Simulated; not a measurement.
Reaction (redistribution): `FB(F)[SiH3]` + `BrB1C=C1` → `FB([SiH3])Br` + `FB1C=C1`

Isolated molecules relaxed with PBE0-D4/def2-TZVP; ΔE leaves out vibrations. CCSD(T)/CBS is the MP2 limit (def2-TZVPP, def2-QZVPP) plus CCSD(T) − MP2 in def2-TZVPP, frozen cores. DFT in def2-TZVPP. For Br outer-core shells are correlated without core-valence functions, which leaves a few kJ/mol of doubt a bond. Scalar relativity is left out up to krypton.

```tsv
species	r2SCAN0-D4 energy (Eh)
`FB(F)[SiH3]`	-515.88700
`BrB1C=C1`	-2676.34375
`FB([SiH3])Br`	-2990.16550
`FB1C=C1`	-202.05183
```

(1) Work out ΔE.

Largest T1 diagnostic among the species: 0.014.

Results:

(1) ΔE = (-2990.16550) + (-202.05183) − (-515.88700) − (-2676.34375) = 0.01342 Eh = +8.4 kcal/mol. CCSD(T)/CBS gives +8.5 kcal/mol.

From PBE to PBE0 (25 % exact exchange), in def2-TZVPP and without D4, ΔE moves by +0.9 kcal/mol. Leaving LDA and LC-ωPBE aside and taking each functional with its dispersion term where it has one, the values, not all of them listed here, spread over 2.0 kcal/mol, from BLYP-D4 to PBE-QIDH.

Wall times of runs on species here (6 to 7 atoms): BLYP-D4/def2-TZVPP single point (4 runs), 1.1 to 2 s each; PBE0-D4/def2-TZVP vibrational analysis (4 runs), 27 to 82 s each. They ran on 2 to 4 threads of various AMD EPYC, Arm Neoverse and Intel Xeon processors. The hosts were shared, so the times are rough. The program was a development build.
